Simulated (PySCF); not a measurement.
H3BF3N, charge -1, doublet, at the geometry of the source list (a state made from the parent by changing its charge; the spin is typed, not shown lowest), with bond 2-1 at 1.6 times its length; R2SCAN/3-21G run with PySCF.

PySCF was given this input:
```python
from pyscf import gto, scf, dft

mol = gto.Mole()
mol.atom = '''
    B    -0.10450000    0.52980000    0.66980000
    F     1.90750000    1.10036000    1.20788000
    F    -0.73210000   -0.22820000    1.59350000
    F    -0.85430000    1.53830000    0.17730000
    N     0.10540000   -0.53430000   -0.67550000
    H    -0.51130000   -0.22850000   -1.42320000
    H    -0.13300000   -1.47620000   -0.37730000
    H     1.07680000   -0.48730000   -0.97070000
'''
mol.basis = '3-21g'
mol.charge = -1
mol.spin = 1
mol.verbose = 4
mol.build()

mf = dft.UKS(mol)
mf.xc = 'r2scan'
mf.DIIS = scf.EDIIS
mf.kernel()
mf.analyze()
```

Problem. What does PySCF print? Leave out banner, timings and long lists.

Solution. 
```
PySCF version 2.14.0

[INPUT] verbose = 4
[INPUT] num. atoms = 8
[INPUT] num. electrons = 43
[INPUT] charge = -1
[INPUT] spin (= nelec alpha-beta = 2S) = 1
[INPUT] symmetry False subgroup None
[INPUT] Mole.unit = angstrom
[INPUT] Symbol           X                Y                Z      unit          X                Y                Z       unit  Magmom
[...]
nuclear repulsion = 172.648480148699
number of shells = 31
number of NR pGTOs = 84
number of NR cGTOs = 51
basis = 3-21g
ecp = {}

******** <class 'pyscf.dft.uks.UKS'> ********
method = UKS
initial guess = minao
damping factor = 0
level_shift factor = 0
DIIS = <class 'pyscf.scf.diis.EDIIS'>
diis_start_cycle = 1
diis_space = 8
diis_damp = 0
SCF conv_tol = 1e-09
SCF conv_tol_grad = None
SCF max_cycles = 50
direct_scf = True
direct_scf_tol = 1e-13
number electrons alpha = 22  beta = 21
XC library pyscf.dft.libxc version 7.1.2
    S. Lehtola, C. Steigemann, M. J. T. Oliveira, and M. A. L. Marques,  SoftwareX 7, 1–5 (2018)
XC functionals = r2scan
    J. W. Furness, A. D. Kaplan, J. Ning, J. P. Perdew, and J. Sun,  J. Phys. Chem. Lett. 11, 8208–8215 (2020)
    J. W. Furness, A. D. Kaplan, J. Ning, J. P. Perdew, and J. Sun,  J. Phys. Chem. Lett. 11, 9248–9248 (2020)
    J. W. Furness, A. D. Kaplan, J. Ning, J. P. Perdew, and J. Sun,  J. Phys. Chem. Lett. 11, 8208–8215 (2020)
    J. W. Furness, A. D. Kaplan, J. Ning, J. P. Perdew, and J. Sun,  J. Phys. Chem. Lett. 11, 9248–9248 (2020)
radial grids:
    Treutler-Ahlrichs [JCP 102, 346 (1995); DOI:10.1063/1.469408] (M4) radial grids

becke partition: Becke, JCP 88, 2547 (1988); DOI:10.1063/1.454033
pruning grids: <function nwchem_prune>
grids dens level: 3
symmetrized grids: False
atomic radii adjust function: <function treutler_atomic_radii_adjust>
small_rho_cutoff = 0
Set gradient conv threshold to 3.16228e-05
tot grids = 100160
init E= -378.736699454985

cycle= 1 E= -378.456642593391  delta_E= 0.28  |g|= 0.764  |ddm|= 1.84
cycle= 2 E= -365.386691493246  delta_E= 13.1  |g|= 2.81  |ddm|=  9.3
cycle= 3 E= -376.162037197057  delta_E= -10.8  |g|= 2.41  |ddm|= 9.53
cycle= 4 E= -377.85606655742  delta_E= -1.69  |g|= 1.59  |ddm|= 1.51
cycle= 5 E= -377.856066719302  delta_E= -1.62e-07  |g|= 1.59  |ddm|= 1.99e-07
cycle= 6 E= -377.856066561389  delta_E= 1.58e-07  |g|= 1.59  |ddm|= 1.94e-07
cycle= 7 E= -377.856066567433  delta_E= -6.04e-09  |g|= 1.59  |ddm|= 7.42e-09
cycle= 8 E= -377.856066564561  delta_E= 2.87e-09  |g|= 1.59  |ddm|= 3.52e-09
cycle= 9 E= -377.856066559992  delta_E= 4.57e-09  |g|= 1.59  |ddm|= 5.61e-09
cycle= 10 E= -377.856066560037  delta_E= -4.52e-11  |g|= 1.59  |ddm|= 5.44e-11
cycle= 11 E= -363.44577472188  delta_E= 14.4  |g|= 3.02  |ddm|= 8.82
cycle= 12 E= -375.762874976709  delta_E= -12.3  |g|= 2.36  |ddm|= 9.02
cycle= 13 E= -377.668418287786  delta_E= -1.91  |g|= 1.81  |ddm|= 1.91
cycle= 14 E= -377.66841829132  delta_E= -3.53e-09  |g|= 1.81  |ddm|= 4.54e-09
cycle= 15 E= -377.668418287373  delta_E= 3.95e-09  |g|= 1.81  |ddm|= 5.07e-09
cycle= 16 E= -377.668418287352  delta_E= 2.07e-11  |g|= 1.81  |ddm|= 2.61e-11
cycle= 17 E= -377.668418286973  delta_E= 3.79e-10  |g|= 1.81  |ddm|= 4.85e-10
cycle= 18 E= -377.668418287365  delta_E= -3.92e-10  |g|= 1.81  |ddm|= 5.01e-10
cycle= 19 E= -377.668418284614  delta_E= 2.75e-09  |g|= 1.81  |ddm|= 3.53e-09
cycle= 20 E= -362.590761452857  delta_E= 15.1  |g|=  3.3  |ddm|= 8.46
cycle= 21 E= -375.263428673272  delta_E= -12.7  |g|= 2.44  |ddm|= 8.69
cycle= 22 E= -377.547954693335  delta_E= -2.28  |g|= 1.92  |ddm|= 2.26
cycle= 23 E= -377.547954690302  delta_E= 3.03e-09  |g|= 1.92  |ddm|= 4.17e-09
cycle= 24 E= -377.547954666138  delta_E= 2.42e-08  |g|= 1.92  |ddm|= 3.33e-08
cycle= 25 E= -377.547954693342  delta_E= -2.72e-08  |g|= 1.92  |ddm|= 3.75e-08
cycle= 26 E= -377.54795469335  delta_E= -7.05e-12  |g|= 1.92  |ddm|= 8.65e-12
cycle= 27 E= -377.547954693311  delta_E= 3.82e-11  |g|= 1.92  |ddm|= 5.39e-11
cycle= 28 E= -377.547954693335  delta_E= -2.36e-11  |g|= 1.92  |ddm|= 3.54e-11
cycle= 29 E= -361.861440115655  delta_E= 15.7  |g|=  3.5  |ddm|= 8.31
cycle= 30 E= -374.564977321078  delta_E= -12.7  |g|= 2.59  |ddm|=  8.6
cycle= 31 E= -377.339560621132  delta_E= -2.77  |g|= 2.08  |ddm|= 2.67
cycle= 32 E= -377.339560618925  delta_E= 2.21e-09  |g|= 2.08  |ddm|= 3.38e-09
cycle= 33 E= -377.33956061934  delta_E= -4.15e-10  |g|= 2.08  |ddm|= 6.39e-10
cycle= 34 E= -377.339560618501  delta_E= 8.39e-10  |g|= 2.08  |ddm|= 1.29e-09
cycle= 35 E= -377.339560619199  delta_E= -6.98e-10  |g|= 2.08  |ddm|= 1.07e-09
cycle= 36 E= -377.339560619003  delta_E= 1.96e-10  |g|= 2.08  |ddm|= 3e-10
cycle= 37 E= -377.339560553636  delta_E= 6.54e-08  |g|= 2.08  |ddm|= 1e-07
cycle= 38 E= -360.963052925102  delta_E= 16.4  |g|= 3.69  |ddm|= 8.28
cycle= 39 E= -373.357739479347  delta_E= -12.4  |g|= 2.81  |ddm|= 8.67
cycle= 40 E= -376.839891956876  delta_E= -3.48  |g|=  2.4  |ddm|= 3.35
cycle= 41 E= -376.839891956835  delta_E= 4.12e-11  |g|=  2.4  |ddm|= 9.36e-11
cycle= 42 E= -376.839891956774  delta_E= 6.05e-11  |g|=  2.4  |ddm|= 1.28e-10
cycle= 43 E= -376.839891956401  delta_E= 3.73e-10  |g|=  2.4  |ddm|= 8.35e-10
cycle= 44 E= -376.839891956067  delta_E= 3.34e-10  |g|=  2.4  |ddm|= 7.47e-10
cycle= 45 E= -376.839891956867  delta_E= -8e-10  |g|=  2.4  |ddm|= 1.79e-09
cycle= 46 E= -376.839891958138  delta_E= -1.27e-09  |g|=  2.4  |ddm|= 2.82e-09
cycle= 47 E= -359.832344293486  delta_E=   17  |g|= 3.89  |ddm|=  8.3
cycle= 48 E= -371.498769407412  delta_E= -11.7  |g|= 3.15  |ddm|= 8.95
cycle= 49 E= -374.580746224374  delta_E= -3.08  |g|=  3.3  |ddm|= 5.37
cycle= 50 E= -376.826497045487  delta_E= -2.25  |g|= 2.39  |ddm|= 3.07
SCF not converged.
SCF energy = -376.826497045487 after 50 cycles  <S^2> = 0.75343427  2S+1 = 2.0034313
**** SCF Summaries ****
Total Energy =                        -376.826497045486690
Nuclear Repulsion Energy =             172.648480148698553
One-electron Energy =                 -880.880056135994096
Two-electron Energy =                  331.405078941808824
Two-electron Coulomb Energy =          375.148184616093374
DFT Exchange-Correlation Energy =      -43.743105674284536
**** MO energy ****
                             alpha | beta                alpha | beta
[...]
To work with the spin densities directly, `use mulliken_meta_spin()` only printing them here.

 ** Mulliken spin pop alpha/beta on meta-lowdin orthogonal AOs **
 ** Mulliken Spin Density (per AO)  **
spin_pop of  0 B 1s        0.00004
spin_pop of  0 B 2s        0.15255
spin_pop of  0 B 3s        0.02616
spin_pop of  0 B 2px       0.12388
spin_pop of  0 B 2py       0.02212
spin_pop of  0 B 2pz       0.01802
spin_pop of  0 B 3px      -0.00027
spin_pop of  0 B 3py       0.00225
spin_pop of  0 B 3pz       0.00087
spin_pop of  1 F 1s        0.00000
spin_pop of  1 F 2s        0.00178
spin_pop of  1 F 3s        0.00128
spin_pop of  1 F 2px       0.00046
spin_pop of  1 F 2py       0.00007
spin_pop of  1 F 2pz       0.00008
spin_pop of  1 F 3px       0.00369
spin_pop of  1 F 3py       0.00040
spin_pop of  1 F 3pz       0.00097
spin_pop of  2 F 1s       -0.00000
spin_pop of  2 F 2s        0.00261
spin_pop of  2 F 3s        0.00012
spin_pop of  2 F 2px       0.33108
spin_pop of  2 F 2py      -0.00002
spin_pop of  2 F 2pz       0.01960
spin_pop of  2 F 3px       0.00247
spin_pop of  2 F 3py      -0.00007
spin_pop of  2 F 3pz      -0.00019
spin_pop of  3 F 1s       -0.00000
spin_pop of  3 F 2s        0.00410
spin_pop of  3 F 3s        0.00024
spin_pop of  3 F 2px       0.19166
spin_pop of  3 F 2py      -0.00057
spin_pop of  3 F 2pz      -0.00259
spin_pop of  3 F 3px       0.00189
spin_pop of  3 F 3py      -0.00021
spin_pop of  3 F 3pz      -0.00009
spin_pop of  4 N 1s       -0.00000
spin_pop of  4 N 2s        0.03931
spin_pop of  4 N 3s        0.00227
spin_pop of  4 N 2px       0.00045
spin_pop of  4 N 2py       0.00824
spin_pop of  4 N 2pz      -0.01233
spin_pop of  4 N 3px       0.00013
spin_pop of  4 N 3py       0.00028
spin_pop of  4 N 3pz      -0.00013
spin_pop of  5 H 1s        0.02386
spin_pop of  5 H 2s        0.00252
spin_pop of  6 H 1s        0.00783
spin_pop of  6 H 2s        0.00112
spin_pop of  7 H 1s        0.01459
spin_pop of  7 H 2s        0.00748
 ** Mulliken Spin Density (per atom)  **
spin density of  0 B =      0.34562
spin density of  1 F =      0.00873
spin density of  2 F =      0.35560
spin density of  3 F =      0.19443
spin density of  4 N =      0.03822
spin density of  5 H =      0.02639
spin density of  6 H =      0.00894
spin density of  7 H =      0.02206
 ** Mulliken pop alpha/beta on meta-lowdin orthogonal AOs **
 ** Mulliken pop       alpha | beta **
In total            22.00000 | 21.00000
 ** Mulliken atomic charges   ( Nelec_alpha | Nelec_beta ) **
charge of  0B =     -0.97774  (     3.16168      2.81606 )
charge of  1F =     -1.00380  (     5.00627      4.99753 )
charge of  2F =      0.51950  (     4.41805      4.06245 )
charge of  3F =      0.18900  (     4.50272      4.30829 )
charge of  4N =     -0.54218  (     3.79020      3.75198 )
charge of  5H =      0.27080  (     0.37780      0.35141 )
charge of  6H =      0.28719  (     0.36088      0.35194 )
charge of  7H =      0.25724  (     0.38241      0.36035 )

WARN: System has nonzero charge -1; the dipole moment is origin-dependent.
Location of origin: [0. 0. 0.]

Dipole moment(X, Y, Z, Debye): -14.35671, -10.01892, -8.54860
```

Convergence was not reached.
